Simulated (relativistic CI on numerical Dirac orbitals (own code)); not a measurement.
**Level scheme of Ra⁶¹⁺**

Method of calculation: Dirac-Coulomb-Breit CI, orbitals from a KLI potential per configuration, QED by a radiative potential, unscaled Slater integrals (own radial code, finite nucleus).

CI space (outside the closed core [Ne]): 3s²3p⁶3d⁹, 3s²3p⁵3d¹⁰, 3s3p⁶3d¹⁰, 3s²3p⁶3d⁸4s, 3s²3p⁶3d⁸4p, 3s²3p⁴3d¹⁰4s, 3s²3p⁶3d⁸4d, 3s²3p⁴3d¹⁰4p, 3s²3p⁵3d⁹4s, 3s²3p⁶3d⁸4f, 3s²3p⁴3d¹⁰4d, 3s²3p⁵3d⁹4p, 3s3p⁵3d¹⁰4s, 3s²3p⁶3d⁷4s², 3s3p⁵3d¹⁰4p, 3s²3p⁵3d⁹4d, 3s²3p⁶3d⁷4s4p, 3s3p⁶3d⁹4s, 3s3p⁵3d¹⁰4d, 3s²3p⁵3d⁹4f, 3s²3p⁶3d⁸5s, 3s²3p⁶3d⁷4p², 3s²3p⁶3d⁷4s4d, 3p⁶3d¹⁰4s, 3s²3p⁶3d⁸5p, 3s²3p⁵3d⁸4s², 3s3p⁶3d⁹4p, 3s²3p⁶3d⁷4p4d, 3p⁶3d¹⁰4p, 3s²3p⁶3d⁸5d, 3s²3p⁶3d⁸5f, 3s²3p⁵3d⁸4s4p, 3s²3p⁶3d⁸5g, 3s²3p⁶3d⁷4d², 3s3p⁶3d⁹4d, 3p⁶3d¹⁰4d. Levels of other configurations are missing.

The lowest level is 3s²3p⁶3d⁹ ²D5/2, with 100 % of that term; Hund's rules for 3s²3p⁶3d⁹ give ²D with J = 5/2, in agreement.

```
No.  Configuration  Term     J   E (Ry)    %  Landé g  Lifetime (s)
  1      3s²3p⁶3d⁹    ²D   5/2    0.000  100    1.184              
  2      3s²3p⁶3d⁹    ²D   3/2   11.293  100    0.782      3.31e-08
  3     3s²3p⁵3d¹⁰   ²P°   3/2   47.085  100    1.316      3.23e-13
  4     3s²3p⁵3d¹⁰   ²P°   1/2  101.457  100    0.640      4.73e-14
  5      3s3p⁶3d¹⁰    ²S   1/2  124.858  100    1.977      5.15e-14
  6    3s²3p⁶3d⁸4s    ⁴F   9/2  182.486   85    1.283      2.83e-10
  7    3s²3p⁶3d⁸4s    ²F   7/2  182.774   62    1.106      2.25e-11
  8    3s²3p⁶3d⁸4s    ²D   5/2  183.397   48    1.340      6.43e-11
  9    3s²3p⁶3d⁸4s    ²D   3/2  183.544   49    1.003      2.28e-11
 10    3s²3p⁶3d⁸4s    ²S   1/2  185.362   54    2.009      1.80e-11
 11    3s²3p⁶3d⁸4p   ⁴D°   7/2  192.139   46    1.258      1.05e-11
 12    3s²3p⁶3d⁸4p   ²G°   9/2  192.275   41    1.134      1.49e-11
 13    3s²3p⁶3d⁸4p   ²P°   3/2  193.011   30    1.270      1.50e-11
 14    3s²3p⁶3d⁸4p   ²F°   5/2  193.083   39    1.071      1.43e-11
 15    3s²3p⁶3d⁸4s    ⁴F   7/2  193.726   75    1.198      5.84e-11
 16    3s²3p⁶3d⁸4s    ⁴F   5/2  193.806   63    0.956      4.16e-11
 17    3s²3p⁶3d⁸4s    ⁴P   5/2  194.623   49    1.292      4.75e-11
 18    3s²3p⁶3d⁸4s    ⁴P   3/2  194.701   29    1.088      4.17e-11
 19    3s²3p⁶3d⁸4p   ²P°   1/2  194.954   64    0.655      8.70e-12
 20    3s²3p⁶3d⁸4s    ²G   9/2  195.056   85    1.129      4.84e-11
 21    3s²3p⁶3d⁸4s    ²G   7/2  195.129   83    0.915      3.48e-11
 22    3s²3p⁶3d⁸4s    ⁴P   3/2  195.132   62    1.540      3.92e-11
 23    3s²3p⁶3d⁸4s    ²P   1/2  195.322   67    1.316      2.01e-11
 24    3s²3p⁶3d⁸4p   ⁴G°   7/2  203.374   55    1.004      5.33e-13
 25    3s²3p⁶3d⁸4p   ⁴F°   5/2  203.446   39    1.106      1.14e-13
 26    3s²3p⁶3d⁸4p   ²D°   3/2  204.241   25    1.184      2.83e-13
 27    3s²3p⁶3d⁸4p   ²D°   5/2  204.381   27    1.068      8.77e-14
 28    3s²3p⁶3d⁸4p   ⁴P°   1/2  204.646   53    1.782      1.52e-11
 29    3s²3p⁶3d⁸4p   ²H°   9/2  204.658   63    0.979      1.50e-11
 30    3s²3p⁶3d⁸4p   ²F°   7/2  204.880   54    1.072      5.06e-14
 31    3s²3p⁶3d⁸4p   ⁴D°   3/2  204.988   43    1.265      5.98e-14
 32    3s²3p⁶3d⁸4s    ⁴F   3/2  205.507   62    0.567      8.20e-11
 33    3s²3p⁶3d⁸4s    ²F   5/2  205.627   37    1.034      3.03e-11
 34    3s²3p⁶3d⁸4s    ²S   1/2  207.837   46    1.973      2.36e-11
 35    3s²3p⁶3d⁸4p   ⁴G°  11/2  211.509   84    1.230      5.06e-13
 36    3s²3p⁶3d⁸4p   ⁴F°   9/2  211.806   58    1.218      5.07e-13
 37    3s²3p⁶3d⁸4p   ²F°   7/2  211.836   54    1.200      5.79e-14
 38    3s²3p⁶3d⁸4p   ²D°   5/2  211.841   60    1.136      4.49e-14
 39    3s²3p⁶3d⁸4p   ²D°   5/2  212.430   56    1.231      5.01e-14
 40    3s²3p⁶3d⁸4p   ²F°   7/2  212.694   48    1.231      3.64e-13
 41    3s²3p⁶3d⁸4p   ²P°   1/2  212.736   60    0.999      5.16e-13
 42    3s²3p⁶3d⁸4p   ²P°   3/2  212.814   52    1.204      3.73e-14
 43    3s²3p⁶3d⁸4p   ²P°   3/2  214.556   54    1.329      1.73e-13
 44    3s²3p⁶3d⁸4p   ⁴G°   5/2  215.131   47    0.771      1.97e-13
 45    3s²3p⁶3d⁸4p   ²D°   3/2  215.571   40    0.828      3.29e-14
 46    3s²3p⁶3d⁸4p   ²P°   1/2  217.562   56    0.653      6.67e-14
 47    3s²3p⁶3d⁸4p   ⁴G°   9/2  222.761   68    1.154      5.09e-13
 48    3s²3p⁶3d⁸4p   ⁴D°   5/2  222.817   45    1.110      2.19e-13
 49    3s²3p⁶3d⁸4p   ⁴F°   7/2  222.923   57    1.145      3.41e-13
 50    3s²3p⁶3d⁸4p   ⁴D°   3/2  222.943   48    0.948      5.33e-14
 51    3s²3p⁶3d⁸4p   ⁴P°   5/2  223.587   45    1.262      1.81e-13
 52    3s²3p⁶3d⁸4p   ⁴D°   7/2  223.688   45    1.180      4.31e-13
 53    3s²3p⁶3d⁸4p   ²P°   3/2  223.853   34    1.057      5.08e-14
 54    3s²3p⁶3d⁸4p   ²P°   1/2  223.917   39    0.812      5.79e-14
 55    3s²3p⁶3d⁸4p   ²H°  11/2  223.938   84    1.105      5.11e-13
 56    3s²3p⁶3d⁸4p   ²F°   5/2  224.069   81    0.900      3.46e-14
 57    3s²3p⁶3d⁸4p   ²P°   1/2  224.309   44    1.344      6.21e-14
 58    3s²3p⁶3d⁸4p   ²G°   7/2  224.331   47    1.032      4.10e-13
 59    3s²3p⁶3d⁸4p   ⁴D°   5/2  224.331   57    1.295      4.81e-13
 60    3s²3p⁶3d⁸4p   ²G°   9/2  224.538   68    1.076      4.94e-13
 61    3s²3p⁶3d⁸4p   ⁴S°   3/2  224.548   40    1.465      3.84e-13
 62    3s²3p⁶3d⁸4d    ⁴P   5/2  225.100   38    1.346      4.22e-13
 63    3s²3p⁶3d⁸4d    ⁴D   7/2  225.401   32    1.208      3.93e-13
 64    3s²3p⁶3d⁸4d    ²H  11/2  225.468   46    1.083      3.59e-13
 65    3s²3p⁶3d⁸4d    ⁴G   9/2  225.691   32    1.130      3.60e-13
 66    3s²3p⁶3d⁸4d    ²D   3/2  226.090   47    1.051      4.09e-13
 67    3s²3p⁶3d⁸4d    ²F   5/2  226.192   40    1.067      3.82e-13
 68    3s²3p⁶3d⁸4d    ²G   7/2  226.527   42    1.026      3.51e-13
 69    3s²3p⁶3d⁸4d    ²P   1/2  226.631   36    1.515      3.61e-13
 70    3s²3p⁵3d⁹4s   ⁴F°   9/2  227.716   99    1.316      7.13e-13
```

Energies count from the lowest computed level; ° marks odd parity; lifetimes are radiative, by E1, M1, E2, M2 decay to levels of this space only.

The mean weight of the leading LS term, summed over parents, in these 70 levels is 56 %, and that of the leading jj configuration (from the same eigenvectors) 99 %, so jj coupling describes them better and the LS labels are nominal.

At this charge energies of transitions that change n are usually good to better than 1 %, and those within a shell (Δn = 0) to a few per cent.

LS names give the leading component of a level, which can be under half, so a name can repeat, a term be missing and a line seem to break the LS rules.

The run behind this took 2.7 s (wall time) on one thread (processor not recorded).
